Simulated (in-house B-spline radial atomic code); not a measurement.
Orbital energies and mean radii along the 1-electron series, configuration 1s1. The effective charge is n√(-2ε), a non-relativistic measure. Computed with a radial B-spline atomic code at the basis-set limit: Dirac-Hartree-Fock, average of the configuration, finite nuclei.

```tsv
ion	Z	energy of 1s1/2 (Eh)	mean radius of 1s1/2 (bohr)	effective charge of 1s1/2
Re74+	75	-3060.97	0.017834	78.243
Os75+	76	-3151.3	0.017537	79.389
Ir76+	77	?	?	?
Pt77+	78	-3337.18	0.016961	81.697
Au78+	79	-3432.78	0.016683	82.859
Hg79+	80	-3530.18	0.01641	84.026
Tl80+	81	?	?	?
Pb81+	82	-3730.58	0.015881	86.378
Bi82+	83	-3833.63	0.015624	87.563
Po83+	84	-3938.62	0.015373	88.754
At84+	85	-4045.66	0.015126	89.952
Rn85+	86	-4154.57	0.014884	91.154
Fr86+	87	-4265.69	0.014646	92.365
Ra87+	88	-4378.91	0.014412	93.583
Ac88+	89	?	?	?
Th89+	90	-4611.89	0.013956	96.04
Pa90+	91	-4731.93	0.013734	97.282
U91+	92	-4853.9	0.013516	98.528
Np92+	93	-4978.73	0.0133	99.787
Pu93+	94	-5105.46	0.013089	101.05
Am94+	95	-5234.98	0.012881	102.32
Cm95+	96	-5367.31	0.012674	103.61
```

Q: Fill in the row of Ir76+.

A: energy of 1s1/2 (Eh): -3243.37; mean radius of 1s1/2 (bohr): 0.017246; effective charge of 1s1/2: 80.54.

Q: Fill in the row of Tl80+.

A: energy of 1s1/2 (Eh): -3629.44; mean radius of 1s1/2 (bohr): 0.016143; effective charge of 1s1/2: 85.199.

Q: Fill in the row of Ac88+.

A: energy of 1s1/2 (Eh): -4494.41; mean radius of 1s1/2 (bohr): 0.014182; effective charge of 1s1/2: 94.809.

Q: How does the screening of 1s1/2 change?

A: Z less the effective charge goes from -3.24 at Z = 75 to -7.61 at Z = 96; as the effective charge is taken from the energy by the non-relativistic formula, relativistic binding enters this too.

Cost: 22 timed runs behind this needed 0.05 to 0.19 s of wall time each (median 0.1 s), on one thread (processor not recorded).
